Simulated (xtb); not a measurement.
xtb input:

```bash
xtb mol.xyz --gfn 2 --sp --chrg -1 --uhf 2
```
mol.xyz:
```
2

Ge    -0.00000000    -0.00000000    -0.76210370
Cl     0.00000000     0.00000000     1.43454814
```

Task: What final total energy does it print?

Result: -6.59880 Eh (GFN2-xTB).
